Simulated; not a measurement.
Problem. The mean radii <r> (bohr) of the occupied orbitals of an atom or ion are listed with their occupations. Calculated with a radial shooting solver on a logarithmic mesh with Libxc functionals: non-relativistic Kohn-Sham, TPSS, spin-polarised, spherical densities, point nucleus; meta-GGA in the generalised Kohn-Sham scheme.

orbital  occ.      <r>
1s down     1  0.01574
1s up       1  0.01574
2s up       1  0.06579
2s down     1  0.06579
2p up       3  0.05546
2p down     3  0.05546
3s up       1   0.1632
3s down     1   0.1632
3p up       3   0.1547
3p down     3   0.1546
3d up       5   0.1338
3d down     5   0.1338
4s up       1   0.3455
4s down     1   0.3455
4p up       3   0.3443
4p down     3   0.3442
4d up       5   0.3389
4d down     5   0.3389
4f up       7   0.3225
4f down     7   0.3224
5s up       1   0.7063
5s down     1   0.7042
5p up       3   0.7335
5p down     3   0.7311
5d up       5   0.8062
5d down     5   0.8038
6s up       1    1.574
6s down     1    1.603
6p up       3    1.764
6p down     3    1.806
5f up       7    1.109
6d up       1    2.744
7s up       1    4.468
7s down     1    4.707

Name the element and its charge. Open shells, if any, are filled with parallel spins first.

Solution. Z = 96, curium, charge 0: Cm in [Rn] 5f7 6d1 7s2. The 1s radius gives Z: for a bare nucleus <r> = 1.5/Z, 0.01562 bohr for Z = 96, and screening makes it slightly larger (0.01574 here). The occupations add up to 96, and the charge is Z minus that.

Run time: the run behind this needed 0.25 s of wall time on one thread (processor not recorded).
